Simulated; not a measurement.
Species: At2+. Configuration: [Hg] 6p3. All-electron calculation, Dirac Kohn-Sham, PBE, spin-unpolarised, spherical densities, finite nucleus; open shells are shared between the two j in proportion to 2j + 1; Fermi nuclear charge, rms radius 5.5391 fm. Program: a radial shooting solver on a logarithmic mesh with Libxc functionals.

Radial electron density D(r) = 4 pi r^2 rho(r):

r (bohr)  D(r) (e/bohr)
0.002658          53.35
0.003095          62.88
0.003603          73.21
0.004194          84.06
0.004883          94.98
0.005639          104.8
0.006564          114.0
0.007642          121.2
0.008897          125.6
0.01036           126.8
0.01206           124.9
0.01392           120.9
0.01621           115.9
0.01887           112.3
0.02197           112.6
0.02558           118.5
0.02954           129.1
0.03439           143.2
0.04003           155.7
0.0466            161.2
0.05425           156.9
0.06316           144.9
0.07294           133.0
0.08492           128.4
0.09886           135.5
0.1151            148.1
0.134             153.2
0.156             141.0
0.1801            117.4
0.2097            95.12
0.2441            89.52
0.2842            98.43
0.3309            105.5
0.3821            97.88
0.4448            76.14
0.5178            52.65
0.6029            37.63
0.7018            31.46
0.817             28.38
0.9436            24.24
1.098             18.31
1.279             12.61
1.489             8.472
1.733             5.854
2.018             4.116
2.33              2.829
2.713             1.712
3.158            0.8869
3.676            0.3823
4.28             0.1332
4.982           0.03594
5.754          0.007838
6.699          0.001114
7.798         0.0001058

D(r) has 4 maxima, at r = 0.0102, 0.0470, 0.131, 0.331 bohr, and minima at 0.0203, 0.0836, 0.236 bohr, inside which lie 2.05, 11.00, 30.11 electrons.

The run behind this took 0.19 s on one thread (processor not recorded).
